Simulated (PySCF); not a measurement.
## Two-component Hartree-Fock for Mt⁶⁵⁺ (meitnerium, charge +65)

Start: [Kr] 4d8; 4d3/2 filled at m_j = -3/2, -1/2, +1/2, +3/2; 4d5/2 filled at m_j = -1/2, +1/2, +3/2, +5/2. Calculated with PySCF 2.14 in an even-tempered Gaussian basis (15 s from 12 bohr⁻², ratio 2.8; 14 p from 16 bohr⁻², ratio 2.8; 9 d from 16 bohr⁻², ratio 2.8; 3 f from 65 bohr⁻², ratio 3): generalised Hartree-Fock with the X2C-1e Hamiltonian and a Gaussian nucleus; one run each with spin-orbit coupling (SO) switched off, then screened by Boettger's factors.

```
spinor shell  electrons  ε, spin-free (eV)  ε, screened SO (eV)  weight of nominal j (screened SO)  rms radius, screened SO (bohr)
       1s1/2          2          -182520.7            -182263.1                              1.000                          0.0114
       2s1/2          2           -39910.3             -39825.3                              1.000                          0.0468
       2p1/2          2           -31640.2             -38770.1                              1.000                          0.0383
       3s1/2          2           -13440.1             -13410.7                              1.000                           0.120
       3p1/2          2           -11179.6             -12926.3                              1.000                           0.112
       3p3/2          4           -11179.6             -10626.0                              1.000                           0.135
       3d3/2          4            -9684.1              -9923.6                              1.000                           0.116
       3d5/2          6            -9684.1              -9507.2                              1.000                           0.121
       4s1/2          2            -6101.1              -6090.5                              1.000                           0.248
       4p1/2          2            -5284.4              -5873.2                              1.000                           0.244
       4p3/2          4            -5284.4              -5093.9                              1.000                           0.283
       4d3/2          4            -4706.6              -4785.7                              0.999                           0.266
       4d5/2          4            -4706.6              -4646.1                              1.000                           0.275
```

(1) Where does 2p3/2 lie, and what is the 2p spin-orbit splitting (screened SO)?

```csv
quantity,spin-free,screened SO
E (hartree),-40096.94064,-40397.83974
M_J,4,4
⟨J²⟩,20.000,20.000
⟨L²⟩,12.000,13.933
⟨S²⟩,2.000,2.196
```

Each row is a mean over spinors that exchange with the open shell spreads, by up to 32.324 eV (4p3/2).

Breit and QED terms are absent; they matter most for the inner s and p1/2 levels.

Densities and radii are taken from the X2C orbitals without a picture-change correction, which distorts them close to the nucleus.

Without spin-orbit coupling the j labels of p, d and f shells carry no meaning; the spin-free column gives the mean over the occupied spinors of each nl shell.

Answers

(1) At -29501.8 eV, 9268.3 eV above 2p1/2.

Cost: of two timed runs behind this, the shorter took 8.8 s of wall time and the longer 17 s, on one thread of Arm Neoverse V1. The hosts were shared, so the times are rough. Work shared with other runs, such as the integrals, isn't counted.
